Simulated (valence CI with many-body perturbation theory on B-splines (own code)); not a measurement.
Fl¹⁰⁺: E2, M1 decay

Method: configuration interaction combined with many-body perturbation theory (CI+MBPT): four valence electrons over a frozen Dirac-Fock core [Rn] 5f14, radial functions for each j: 9 s, 9 p, 10 d, 8 f, 5 g, 3 h, 1 i, with the one-electron correlation potential Σ1 (screened to all orders), the two-electron term Σ2, the three-electron term Σ3, Breit, model QED; selected single and double excitations, second order for the rest, scaled by the run's own slope (own B-spline code, finite nucleus).

No measured levels were compared; by estimate terms of the open shell hold to 2 to 4 % of their energy, and close levels can change places. Core correlation moves these levels by up to 15000 cm⁻¹, and in measured spectra 5 to 20 % of such shifts remained as error; rates that hang on mixing are uncertain with them. The start configuration was taken from a lighter ion of the sequence.

Lines 51 to 100 of 119 in falling wavelength, among levels below 37.107 eV, chosen from the decays that carry over 1 % of a level's rate. Wavelengths and rates use the calculated energies, so an error of 2000 cm⁻¹ moves a line at 205.4 nm by 4.1 % and its rate by three times that or more. Electric multipoles are in the length gauge, E1 and E2 with the static RPA response of the core. Weak lines are less certain than strong ones. Lines between different terms over intervals too small for the method are left out, as are lines whose strength nearly cancels.

Levels are named by their leading jj configuration (3d3/2^4 stands for four electrons in 3d with j = 3/2), which in mixed levels can hold well under half, so a name can repeat and another be missing. Letters in brackets count levels of one name in rising energy.

| λ vac (nm) | Upper | Lower | Type | A (s⁻¹) | Branch % |
| --- | --- | --- | --- | --- | --- |
| 205.4 | (6d3/2 6d5/2^3) J=3 [a] | (6d3/2^2 6d5/2^2) J=3 [a] | M1 | 1.63e+03 | 36.3 |
| 204.1 | (6d3/2^2 6d5/2^2) J=4 [b] | (6d3/2^3 6d5/2) J=3 | M1 | 3.40e+02 | 88.4 |
| 204.0 | (6d3/2 6d5/2^3) J=2 [a] | (6d3/2^2 6d5/2^2) J=3 [b] | M1 | 1.02e+03 | 27.3 |
| 202.5 | (6d3/2 6d5/2^3) J=4 [b] | (6d3/2^2 6d5/2^2) J=4 [c] | M1 | 7.42e+02 | 23.8 |
| 201.6 | (6d3/2^2 6d5/2^2) J=2 [a] | (6d3/2^3 6d5/2) J=1 | M1 | 2.38e+03 | 81.9 |
| 200.5 | (6d3/2 6d5/2^3) J=4 [a] | (6d3/2^2 6d5/2^2) J=4 [a] | M1 | 2.68e+03 | 69.2 |
| 200.3 | (6d3/2 6d5/2^3) J=5 | (6d3/2^2 6d5/2^2) J=5 | M1 | 6.04e+02 | 28.0 |
| 196.8 | (6d3/2 6d5/2^3) J=3 [b] | (6d3/2^2 6d5/2^2) J=4 [b] | M1 | 3.48e+02 | 12.9 |
| 196.2 | (6d3/2 6d5/2^3) J=1 [b] | (6d3/2^2 6d5/2^2) J=2 [c] | M1 | 8.42e+02 | 21.3 |
| 194.4 | (6d3/2 6d5/2^3) J=3 [b] | (6d3/2^2 6d5/2^2) J=2 [b] | M1 | 4.87e+02 | 18.1 |
| 193.3 | (6d3/2 6d5/2^3) J=6 | (6d3/2^2 6d5/2^2) J=5 | M1 | 1.06e+03 | 55.3 |
| 192.7 | (6d3/2^2 6d5/2^2) J=3 [b] | (6d3/2^3 6d5/2) J=4 | M1 | 9.25e+02 | 77.1 |
| 192.4 | (6d3/2 6d5/2^3) J=3 [b] | (6d3/2^2 6d5/2^2) J=3 [b] | M1 | 1.00e+03 | 37.3 |
| 191.9 | (6d3/2 6d5/2^3) J=3 [c] | (6d3/2^2 6d5/2^2) J=2 [c] | M1 | 7.02e+02 | 29.4 |
| 191.9 | (6d3/2^3 6d5/2) J=2 | (6d3/2^4) J=0 | E2 | 7.53e+00 | 12.4 |
| 191.8 | (6d3/2^2 6d5/2^2) J=3 [b] | (6d3/2^3 6d5/2) J=2 | M1 | 4.49e+01 | 3.7 |
| 191.3 | (6d3/2 6d5/2^3) J=3 [a] | (6d3/2^2 6d5/2^2) J=2 [a] | M1 | 2.53e+03 | 56.2 |
| 189.8 | (6d3/2^2 6d5/2^2) J=2 [b] | (6d3/2^3 6d5/2) J=2 | M1 | 3.28e+02 | 62.4 |
| 188.4 | (6d3/2^2 6d5/2^2) J=4 [b] | (6d3/2^3 6d5/2) J=4 | M1 | 1.39e+01 | 3.6 |
| 183.3 | (6d3/2 6d5/2^3) J=2 [a] | (6d3/2^2 6d5/2^2) J=1 | M1 | 5.19e+02 | 13.8 |
| 176.7 | (6d3/2 6d5/2^3) J=5 | (6d3/2^2 6d5/2^2) J=4 [a] | M1 | 3.48e+02 | 16.1 |
| 176.3 | (6d3/2 6d5/2^3) J=2 [b] | (6d3/2^2 6d5/2^2) J=2 [c] | M1 | 9.75e+02 | 27.4 |
| 175.2 | (6d3/2 6d5/2^3) J=1 [a] | (6d3/2^2 6d5/2^2) J=2 [a] | M1 | 2.14e+03 | 37.7 |
| 172.2 | (6d3/2 6d5/2^3) J=1 [a] | (6d3/2^2 6d5/2^2) J=0 [a] | M1 | 2.06e+03 | 36.4 |
| 162.7 | (6d3/2^2 6d5/2^2) J=2 [c] | (6d3/2^3 6d5/2) J=3 | M1 | 1.93e+03 | 71.3 |
| 161.8 | (6d3/2 6d5/2^3) J=2 [a] | (6d3/2^2 6d5/2^2) J=3 [a] | M1 | 1.02e+03 | 27.1 |
| 156.1 | (6d3/2 6d5/2^3) J=1 [b] | (6d3/2^2 6d5/2^2) J=2 [b] | M1 | 7.27e+01 | 1.8 |
| 154.9 | (6d3/2 6d5/2^3) J=3 [c] | (6d3/2^2 6d5/2^2) J=4 [b] | M1 | 7.49e+01 | 3.1 |
| 154.9 | (6d3/2 6d5/2^3) J=3 [c] | (6d3/2^2 6d5/2^2) J=4 [b] | E2 | 2.46e+01 | 1.0 |
| 154.4 | (6d3/2 6d5/2^3) J=3 [b] | (6d3/2^2 6d5/2^2) J=3 [a] | M1 | 2.72e+02 | 10.1 |
| 152.9 | (6d3/2 6d5/2^3) J=2 [a] | (6d3/2^2 6d5/2^2) J=2 [a] | M1 | 4.73e+01 | 1.3 |
| 152.1 | (6d3/2^2 6d5/2^2) J=2 [c] | (6d3/2^3 6d5/2) J=2 | M1 | 6.64e+02 | 24.6 |
| 151.7 | (6d3/2 6d5/2^3) J=3 [b] | (6d3/2^2 6d5/2^2) J=4 [a] | M1 | 3.71e+02 | 13.8 |
| 151.1 | (6d3/2^2 6d5/2^2) J=4 [c] | (6d3/2^3 6d5/2) J=3 | M1 | 6.82e+02 | 75.2 |
| 150.3 | (6d3/2^2 6d5/2^2) J=2 [b] | (6d3/2^3 6d5/2) J=1 | M1 | 1.34e+02 | 25.4 |
| 147.7 | (6d3/2 6d5/2^3) J=4 [b] | (6d3/2^2 6d5/2^2) J=3 [b] | M1 | 7.83e+02 | 25.1 |
| 146.3 | (6d3/2 6d5/2^3) J=3 [b] | (6d3/2^2 6d5/2^2) J=2 [a] | M1 | 7.32e+01 | 2.7 |
| 145.1 | (6d3/2 6d5/2^3) J=0 | (6d3/2^2 6d5/2^2) J=1 | M1 | 1.66e+03 | 88.4 |
| 142.6 | (6d3/2 6d5/2^3) J=1 [b] | (6d3/2^2 6d5/2^2) J=1 | M1 | 3.93e+02 | 10.0 |
| 142.4 | (6d3/2^2 6d5/2^2) J=4 [c] | (6d3/2^3 6d5/2) J=4 | E2 | 1.47e+01 | 1.6 |
| 133.3 | (6d3/2 6d5/2^3) J=4 [b] | (6d3/2^2 6d5/2^2) J=5 | M1 | 1.05e+03 | 33.6 |
| 131.8 | (6d3/2 6d5/2^3) J=2 [b] | (6d3/2^2 6d5/2^2) J=1 | M1 | 5.05e+02 | 14.2 |
| 129.9 | (6d3/2^2 6d5/2^2) J=2 [d] | (6d3/2^3 6d5/2) J=3 | E2 | 3.02e+01 | 7.6 |
| 129.9 | (6d3/2^2 6d5/2^2) J=2 [d] | (6d3/2^3 6d5/2) J=3 | M1 | 2.04e+01 | 5.2 |
| 127.4 | (6d3/2 6d5/2^3) J=3 [c] | (6d3/2^2 6d5/2^2) J=3 [a] | M1 | 2.49e+02 | 10.4 |
| 124.2 | (6d3/2 6d5/2^3) J=4 [b] | (6d3/2^2 6d5/2^2) J=3 [a] | M1 | 7.90e+01 | 2.5 |
| 123.5 | (6d3/2 6d5/2^3) J=1 [b] | (6d3/2^2 6d5/2^2) J=2 [a] | M1 | 9.24e+02 | 23.4 |
| 123.3 | (6d3/2^2 6d5/2^2) J=2 [d] | (6d3/2^3 6d5/2) J=4 | E2 | 2.33e+01 | 5.9 |
| 123.0 | (6d3/2^2 6d5/2^2) J=2 [d] | (6d3/2^3 6d5/2) J=2 | M1 | 9.42e+01 | 23.8 |
| 122.4 | (6d3/2 6d5/2^3) J=4 [b] | (6d3/2^2 6d5/2^2) J=4 [a] | M1 | 3.06e+02 | 9.8 |

Cost: the run behind this needed 5.8 min of wall time on one thread of Intel Xeon at 2.3 GHz. The host was shared with other jobs, which can slow a run.
